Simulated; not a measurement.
Pd, configuration [Kr] 4d10. All-electron calculation, scalar-relativistic Kohn-Sham, r2SCAN, spin-polarised, spherical densities, finite nucleus; meta-GGA in the generalised Kohn-Sham scheme; Fermi nuclear charge, rms radius 4.5318 fm. Program: a radial shooting solver on a logarithmic mesh with Libxc functionals.

Normalised radial functions P(r) = r R(r), r in bohr:

```
   r/bohr * 4s, o 4p, + 4d (the largest magnitude, 1.2, reaches the edge; | marks zero, & curves that meet)
 0.001435                             &*
 0.001644                             & *
 0.001883                             & *
 0.002158                             & *
 0.002472                             & *
 0.002832                             & *
 0.003245                             &  *
 0.003718                             &  *
 0.004259                             &  *
  0.00488                             &   *
 0.005591                             &   *
 0.006405                             &   *
 0.007338                             +o   *
 0.008407                             +o   *
 0.009632                             +o   *
  0.01104                             +o    *
  0.01264                             +o    *
  0.01448                             + o   *
  0.01659                             + o   *
  0.01901                             +  o  *
  0.02178                             +  o *
  0.02496                             +   o*
  0.02859                             +   &
  0.03276                             + *  o
  0.03753                             |&    o
  0.04299                            *|+     o
  0.04926                          *  |+      o
  0.05643                        *    |+      o
  0.06466                      *      | +      o
  0.07408                     *       | +      o
  0.08555                    *        |  +    o
  0.09801                   *         |   +  o
   0.1123                     *       |    &
   0.1286                       *     | o   +
   0.1474                          * o|      +
   0.1689                         o   | *     +
   0.1935                     o       |     *  +
   0.2216                  o          |        + *
   0.2539                o            |        +    *
   0.2909                o            |       +      *
   0.3333                 o           |     +      *
   0.3819                     o       |   +    *
   0.4375                           o |+*
   0.5012                       *  +  |    o
   0.5743              *       +      |           o
   0.6579        *         +          |                 o
   0.7538   *          +              |                      o
   0.8636  *         +                |                        o
   0.9894    *     +                  |                        o
    1.134       *  +                  |                     o
    1.299           +*                |                  o
    1.488            +    *           |             o
    1.705              +      *       |         o
    1.953                +        *   |      o
    2.237                  +        * |   o
    2.563                     +      *| o
    2.937                      +      *o
    3.365                        +    &
    3.855                         +   &
    4.416                          +  &
     5.06                           + &
    5.797                            +&
```

4s: eigenvalue -87.536 eV, 3 radial nodes at r = 0.0401, 0.161, 0.451 bohr, <r> = 0.951 bohr, 90 % of the charge inside 1.38 bohr. 4p: eigenvalue -52.602 eV, 2 radial nodes at r = 0.143, 0.458 bohr, <r> = 1.05 bohr, 90 % of the charge inside 1.55 bohr. 4d: eigenvalue -4.022 eV, 1 radial node at r = 0.448 bohr, <r> = 1.58 bohr, 90 % of the charge inside 2.63 bohr.

Time and hardware: the calculation behind this took 0.17 s of wall time on one thread (processor not recorded).
